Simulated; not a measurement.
The numbers below are computed, except where a source is named.
The mean radii <r> (bohr) of the occupied orbitals of an atom or ion are listed with their occupations. Code: a radial shooting solver on a logarithmic mesh with Libxc functionals. Model: non-relativistic Kohn-Sham, TPSS, spin-polarised, spherical densities, point nucleus; meta-GGA in the generalised Kohn-Sham scheme.

orbital  occ.      <r>
1s up       1  0.01558
1s down     1  0.01558
2s up       1  0.06508
2s down     1  0.06508
2p up       3  0.05486
2p down     3  0.05486
3s up       1   0.1613
3s down     1   0.1613
3p up       3   0.1528
3p down     3   0.1528
3d up       5   0.1321
3d down     5   0.1321
4s up       1   0.3402
4s down     1   0.3402
4p up       3   0.3386
4p down     3   0.3386
4d up       5   0.3326
4d down     5   0.3326
4f up       7   0.3148
4f down     7   0.3147
5s up       1   0.6749
5s down     1   0.6745
5p up       3   0.6943
5p down     3   0.6937
5d up       5   0.7391
5d down     5   0.7380
6s up       1    1.220

Name the element and its charge. Open shells, if any, are filled with parallel spins first.

Answer. Z = 97, berkelium, charge +18: Bk18+ in [Xe] 4f14 5d10 6s1. The 1s radius gives Z: for a bare nucleus <r> = 1.5/Z, 0.01546 bohr for Z = 97, and screening makes it slightly larger (0.01558 here). The occupations add up to 79, and the charge is Z minus that.

Time and hardware: the calculation behind this took 0.32 s of wall time on one thread (processor not recorded).
